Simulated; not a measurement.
Species: Lr7+. Configuration: [Rn] 5f10. All-electron calculation, Dirac Kohn-Sham, PBEsol, spin-unpolarised, spherical densities, point nucleus; open shells are shared between the two j in proportion to 2j + 1. Program: a radial shooting solver on a logarithmic mesh with Libxc functionals.

Unscreened Slater integrals over Kohn-Sham orbitals (hartree). Large and small components are both included.

integral,value
"F0(5f7/2,5f7/2)",1.0100
"F2(5f7/2,5f7/2)",0.51394
"F4(5f7/2,5f7/2)",0.34095
"F6(5f7/2,5f7/2)",0.25249
"F0(5f7/2,6p3/2)",0.74915
"F2(5f7/2,6p3/2)",0.31373
"G2(5f7/2,6p3/2)",0.16256
"G4(5f7/2,6p3/2)",0.12844
"F0(5f7/2,5f5/2)",1.0204
"F2(5f7/2,5f5/2)",0.51894
"F4(5f7/2,5f5/2)",0.34428
"G2(5f7/2,5f5/2)",0.51786
"G4(5f7/2,5f5/2)",0.34368
"G6(5f7/2,5f5/2)",0.25456
"F0(5f7/2,6p1/2)",0.83534
"G4(5f7/2,6p1/2)",0.19139
"F0(6p3/2,6p3/2)",0.64781
"F2(6p3/2,6p3/2)",0.35861
"F0(6p3/2,5f5/2)",0.75263
"F2(6p3/2,5f5/2)",0.30986
"G2(6p3/2,5f5/2)",0.15454
"G4(6p3/2,5f5/2)",0.12311
"F0(6p3/2,6p1/2)",0.69051
"G2(6p3/2,6p1/2)",0.34501
"F0(5f5/2,5f5/2)",1.0312
"F2(5f5/2,5f5/2)",0.52449
"F4(5f5/2,5f5/2)",0.34809
"F0(5f5/2,6p1/2)",0.84033
"G2(5f5/2,6p1/2)",0.24538
"F0(6p1/2,6p1/2)",0.74906

Time and hardware: the calculation behind this took 0.17 s (wall time) on one thread (processor not recorded).
